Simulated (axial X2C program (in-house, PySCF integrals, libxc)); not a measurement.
Worked dissociation energy of CnS: PBE0, 2c

Calculated with an in-house all-electron X2C program for linear molecules (integrals from PySCF). Two-component (2c) means X2C with spin–orbit coupling and atomic mean-field two-electron Coulomb and Gaunt terms. Basis: Cn dyall-v2z [12s14p11d8f], S dyall-v2z [6s7p1d] (cores contracted in-house); Gaussian nuclei, density fitting, unrestricted open shells. Masses: Cn 285 u (mass number), S 31.972 u.

Molecular state: Ω = 0 (closed shell).

| Quantity | Value |
| --- | --- |
| E(Cn) (2M_J = 0) | -47257.426233 hartree |
| E(S) (2M_J = 2) | -399.001501 hartree |
| E(CnS) at Re | -47656.444631 hartree |
| ωe | 404.2 cm⁻¹ |
| ωexe | 2.53 cm⁻¹ |

Q: Work out De and D0.

A: De = -47257.426233 + (-399.001501) − (-47656.444631) = 0.01690 hartree = 0.460 eV. The zero-point energy is ωe/2 − ωexe/4 = 201 cm⁻¹ = 0.025 eV, so D0 = 0.435 eV.

The closed shell is kept restricted, so the energy runs too high when the bond is stretched far. De is counted from the lowest determinant-based energies of the atoms at the same level, without counterpoise correction. A 2c atom that is not at its ground J level misses part of its spin–orbit lowering, and De is too large by that part (0.04 eV or less for light atoms). This holds for PBE0. The functionals have no current-density term, which raises determinants with orbital currents, atoms included. The state is one determinant with fixed occupations, lowest in a PBE0 search at one distance only: followed along the bond, the spin-free determinant M_S = 1, Λ = 1 reaches 0.36 eV lower at PBE0, so the state shown is not the lowest.

Each atomic determinant is the lowest at this level and need not be a pure J level. Totals compare only within one Hamiltonian and basis.

Timing: the calculation behind this (2 atoms in its input) took 9.4 s on one thread of Arm Neoverse N1. The host was shared with other jobs.
